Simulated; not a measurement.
Values are calculated unless marked as measured or tabulated.
Species: the phosphorus ion P+. Configuration: [Ne] 3s1.75 3p2 4p0.25 (fractional occupations, a model configuration).

Code: a radial shooting solver on a logarithmic mesh with Libxc functionals. Model: Dirac Kohn-Sham, HCTH/407, spin-unpolarised, spherical densities, finite nucleus; open shells fill j = l - 1/2 first; Fermi nuclear charge, rms radius 3.1889 fm.

Energy parts (eV):
part                      energy
total                  -9293.924
kinetic                 9323.733
electron-nucleus      -22004.608
Hartree                 4009.071
exchange-correlation    -622.120

Orbitals (lengths in bohr, moments of r in powers of bohr; <r^-3> diverges for s and p1/2):
orbital,occ.,eigenvalue (eV),<r^2>,<r^-3>,<r^4>,small-component weight
1s1/2,2,-2095.832,0.01447,-,0.0005418,2.83e-03
2s1/2,2,-188.1697,0.3196,-,0.1867,4.19e-04
2p1/2,2,-139.4191,0.2904,-,0.1842,3.98e-04
2p3/2,4,-138.4971,0.2929,63.24,0.1872,3.96e-04
3s1/2,1.75,-24.9566,3.733,-,22.77,6.24e-05
3p1/2,2,-15.7851,5.161,-,47.00,4.77e-05
3p3/2,0,-15.7177,5.193,4.672,47.57,4.75e-05
4s1/2,0,-6.2554,28.75,-,1219,1.16e-05
3d3/2,0,-5.1339,17.43,0.1159,600.4,1.50e-05
3d5/2,0,-5.1327,17.44,0.1156,601.0,1.50e-05
4p1/2,0.25,-4.5020,41.54,-,2521,9.29e-06
4p3/2,0,-4.4924,41.68,0.6672,2537,9.28e-06

The highest occupied level is 4p1/2 at -4.502 eV. The configuration is held as typed, so some empty levels lie below it. The electron density at the nucleus is 2376 e/bohr^3.

The calculation behind this took 0.14 s on one thread (processor not recorded).
